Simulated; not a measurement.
Input (CCSD(T)/6-31G):

Input:
```yaml
crystal:
  periodic: [false, false, false]
  atoms:
    - {symbol: Ge, position_ang: [0.06687803, -0.59132990, -0.00140343]}
    - {symbol: O, position_ang: [1.70323732, -0.62966900, -0.36875830]}
    - {symbol: Cl, position_ang: [-0.84841036, 1.54454633, 0.15527826]}
    - {symbol: H, position_ang: [-0.94737056, -1.17697927, -1.04822927]}
    - {symbol: H, position_ang: [-0.39564896, -1.12039959, 1.40347513]}
basis:
  gaussian:
    orbitals: 6-31G
total_charge: -1
magnetization: {spin_polarized: false}
correlation: {method: ccsd_t, electrons: outside_noble_gas}
```

Output:

```
Functional definition: HF
integrals: 0.02 GiB planned
532 factors; integrals over basis functions are off by at most 3.3e-4 eV
mean field: 0.18 GiB planned
mean field evaluation 1: about -71034.2880 eV, gradient 2.8e1 eV
mean field evaluation 2: about -71034.3777 eV, gradient 2.9e1 eV
mean field evaluation 4: about -71036.4609 eV, gradient 1.8e0 eV
mean field evaluation 8: about -71036.4794 eV, gradient 2.7e-1 eV
mean field evaluation 16: about -71034.2891 eV, gradient 2.8e1 eV
mean field -71036.47988776 eV, -2610.5424856196 hartree, gradient 2.9e-6 eV, S^2 0.000000; 0 other end points of the search recorded, 0 dependent functions left out
20 core orbitals not correlated
reference -71036.47988776 eV, -2610.5424856196 hartree; 10, 10 occupied and 25, 25 virtual orbitals, 532 factors
second order -6.54180750 eV of doubles, -0.00000000 eV of singles
coupled cluster: 0.07 GiB planned
cycle   1  -6.39957715 eV  change    1.4e-1 eV  update   1.3e-1
cycle   2  -6.73402123 eV  change   -3.3e-1 eV  update   4.9e-2
cycle   3  -6.85499241 eV  change   -1.2e-1 eV  update   2.6e-2
cycle   4  -6.85416348 eV  change    8.3e-4 eV  update   6.9e-3
cycle   5  -6.85275269 eV  change    1.4e-3 eV  update   2.8e-3
cycle   6  -6.85314557 eV  change   -3.9e-4 eV  update   9.5e-4
cycle   7  -6.85265594 eV  change    4.9e-4 eV  update   3.6e-4
cycle   8  -6.85264807 eV  change    7.9e-6 eV  update   1.2e-4
cycle   9  -6.85272115 eV  change   -7.3e-5 eV  update   4.3e-5
cycle  10  -6.85271645 eV  change    4.7e-6 eV  update   1.5e-5
perturbative correction -0.19671145 eV, -0.0072290124 hartree
Total energy: -71043.52931565 eV, -2610.8015473166 hartree
```

It need not be the lowest isomer of its formula. Whether it binds its extra electron was not tested at this geometry.
